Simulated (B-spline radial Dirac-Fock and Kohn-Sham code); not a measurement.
Pa⁵⁺: non-radiative channels of the M5 vacancy

System: the Pa⁵⁺ ion, configuration 1s2 2s2 2p6 3s2 3p6 3d10 4s2 4p6 4d10 4f14 5s2 5p6 5d10 6s2 6p6, inside a Watson sphere of charge -5 and radius 1.8 Å (a model of the Madelung potential; inside it an electron's potential energy is raised by 40.0 eV).

Level of theory: independent-particle rates on relativistic LDA orbitals of the hole state (multipoles up to L = 3, Coulomb Auger matrix elements, transition energies from Dirac-Fock); an atomic code on a B-spline grid. Kinetic energies are configuration averages from the vacuum level; the two-hole energies are estimated from single-hole states.

```csv
transition,kinetic energy (eV),width (meV),share (%)
M5-N2N3,1134.9,17.1,0.5
M5-N1N5,1273.3,113,3.3
M5-N2N5,1434.4,115,3.4
M5-N1N7,1625.5,59.7,1.7
M5-N3N5,1656.4,167,4.9
M5-N2N7,1787.5,35.9,1.1
M5-N4N5,1913.2,240,7.0
M5-N5N5,1954.3,265,7.7
M5-N4N7,2266.8,144,4.2
M5-N3O5,2292.4,21.3,0.6
M5-N5N6,2297.4,223,6.5
M5-N5N7,2309.8,362,10.6
M5-N5O1,2365.7,24.1,0.7
M5-N5O2,2431.3,25.9,0.8
M5-N5O3,2483.9,38.6,1.1
M5-N4O5,2552.8,31.0,0.9
M5-N5O4,2584.7,44.6,1.3
M5-N5O5,2593.2,83.8,2.4
M5-N6N6,2641.3,19.7,0.6
M5-N6N7,2650.3,628,18.3
M5-N7N7,2661.3,429,12.5
M5-N6O5,2937.0,27.1,0.8
M5-N7O4,2938.9,24.9,0.7
M5-N7O5,2947.1,53.2,1.6
```

The listed channels hold 93 % of the non-radiative rate. Summed by principal shells, of 3.42 eV in all: MNN 85.1 %, MNO 13.3 %, MNP 0.8 %, MOO 0.7 %.

Values without a named source are computed, but for edge energies of neutral atoms, which are taken from tables.
